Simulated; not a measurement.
`[F][Zn][CH2][SiH3]` + `BC(F)[SiH2]F` → `BC([SiH3])[SiH2]F` + `F[CH2][Zn][F]`  (redistribution)

Program: an electronic-structure code. Geometries: PBE0-D4/def2-TZVP. ΔE: electronic, gas phase. CBS: MP2 limit from def2 TZ/QZ plus the TZ coupled-cluster correction, frozen cores. Functionals use def2-TZVPP. B3LYP here is the variant with VWN-RPA as its local correlation; programs differ in this. Scalar relativity is left out up to krypton. Each species was taken in one conformer, which may not be the lowest.

`[F][Zn][CH2][SiH3]`:

Cartesian coordinates in Å:
```
F 2.557 -2.533 0.289
Zn 1.617 -1.067 0.096
C 0.597 0.539 -0.117
Si -1.245 0.275 0.015
H 0.929 1.250 0.646
H 0.845 0.966 -1.094
H -1.705 -0.686 -1.024
H -2.004 1.545 -0.161
H -1.592 -0.289 1.348
```

`BC(F)[SiH2]F`:

Z-matrix (Å, degrees):
```
C
F 1 1.398
Si 1 1.916 2 105.9
B 1 1.525 2 116.8 3 118.4
H 1 1.099 2 108.9 3 -110.9
F 3 1.598 1 108.1 2 -159.9
H 3 1.481 1 112.2 2 80.8
H 3 1.479 1 107.7 2 -41.9
H 4 1.196 1 117.1 2 176.4
H 4 1.193 1 121.7 2 -8.7
```

`BC([SiH3])[SiH2]F`:

```xyz
13

B     0.282    1.677    0.196
C     0.241    0.310   -0.503
Si   -1.524   -0.368   -0.472
Si    1.215   -0.936    0.478
F     2.646   -0.338    0.883
H     0.593    2.672   -0.389
H    -0.008    1.756    1.358
H     0.578    0.322   -1.544
H    -2.204    0.004    0.793
H    -1.495   -1.855   -0.577
H    -2.284    0.172   -1.627
H     1.463   -2.152   -0.331
H     0.496   -1.265    1.733
```

`F[CH2][Zn][F]`:

```xyz
6

F    -0.005   -0.180    1.732
C     0.344    0.390    0.512
Zn   -0.519   -0.570   -0.942
F    -1.296   -1.434   -2.250
H     0.042    1.440    0.529
H     1.434    0.353    0.420
```

| level | ΔE (eV) |
| --- | --- |
| B3LYP-D4 | -0.08 |
| B3LYP | -0.02 |
| MP2/def2-QZVPP | -0.13 |
| MP2/CBS(def2) | -0.13 |

Task: What does CCSD(T)/CBS give? (An estimate is asked.)

Result: Computed: -0.11 eV. The listed levels differ from it by 0.03, 0.09, -0.02, -0.02 eV.

Largest T1 diagnostic among the species: 0.016.

The D4 term adds −0.06 eV with B3LYP and −0.03 eV with PBE0; it sums over pairs of atoms, weighted by their polarisabilities, and B3LYP, whose exchange is more repulsive, gets the larger term. In def2-TZVPP, CCSD(T) changes the Hartree–Fock value by −0.07 eV (the triples alone add −0.01 eV) and MP2 by −0.09 eV.

Wall times of runs on species here (6 to 13 atoms): PBE0-D4/def2-TZVPP single point (4 runs), 2.3 to 4.1 s each on 2 to 4 threads; B3LYP-D4/def2-TZVPP single point (4 runs), 3.7 to 7.5 s each on 2 to 4 threads; MP2/def2-QZVPP single point (2 runs), 17 to 43 s each on 4 threads; PBE0-D4/def2-TZVP relaxation (4 runs), 17 to 60 s each on 2 to 4 threads; PBE0-D4/def2-TZVP vibrational analysis (3 runs), 56 s to 2.9 min each on 2 to 4 threads; CCSD(T)/def2-TZVPP single point (2 runs), 1.9 to 4.4 min each on 4 threads. They ran on Arm Neoverse V1 or Arm Neoverse V2 (where recorded). Some hosts were shared, and the program was a development build.
